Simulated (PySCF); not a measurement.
C3H6OSi. Atoms are numbered in the order given.

```xyz
11

C      0.3068    -2.4677     0.0000
C      0.7188    -1.1959     0.0000
C     -0.2740    -0.0740     0.0000
O     -1.4737    -0.2820     0.0000
Si     0.2874     1.7760     0.0000
H     -0.7666    -2.6855     0.0000
H      1.0095    -3.3062     0.0000
H      1.7833    -0.9371     0.0000
H      1.7749     1.9033     0.0000
H     -0.2726     2.4212    -1.2189
H     -0.2726     2.4212     1.2189
```
Charge 0, spin multiplicity 1.

Geometry optimised at ωB97X-D3(BJ)/def2-SVP. Other conformers were not sampled.

Calculation: PySCF with PBE/def2-TZVP.

ESP charges are fitted to the potential on shells at 1.4 to 2.0 van der Waals radii. Atomic charges (e):

```tsv
atom	IAO	Mulliken	Löwdin	meta-Löwdin	ESP fit
C1	-0.24	-0.19	-0.13	-0.18	-0.30
C2	-0.20	-0.18	-0.21	___	-0.21
C3	0.12	0.16	-0.44	0.16	0.49
O4	-0.37	-0.25	0.16	___	-0.41
Si5	0.48	0.11	0.28	___	-0.03
H6	0.17	0.15	0.14	0.14	0.18
H7	0.16	0.13	0.13	0.13	0.17
H8	0.15	0.12	0.14	0.12	0.13
H9	-0.11	-0.03	-0.03	___	-0.03
H10	-0.09	-0.01	-0.02	___	0.00
H11	-0.09	-0.01	-0.02	___	0.00
```

Fill in the missing entries. (An estimate is asked for; the answer gives what the named calculation found.)


- C2, meta-Löwdin: -0.16
- O4, meta-Löwdin: -0.37
- Si5, meta-Löwdin: 0.35
- H9, meta-Löwdin: -0.08
- H10, meta-Löwdin: -0.06
- H11, meta-Löwdin: -0.06

Give the Mayer and Wiberg (Löwdin basis) orders of the bonds. (Estimate from the structure and the level; the computed values follow.)


```
bond     Mayer  Wiberg
-------  -----  ------
C1–C2     1.87    2.11
C2–C3     0.99    1.26
C3–O4     1.99    2.62
C3–Si5    0.95    1.06
C1–H6     0.93    0.87
C1–H7     0.95    0.89
C2–H8     0.94    0.83
Si5–H9    0.93    0.95
Si5–H10   0.94    0.95
Si5–H11   0.94    0.95
```
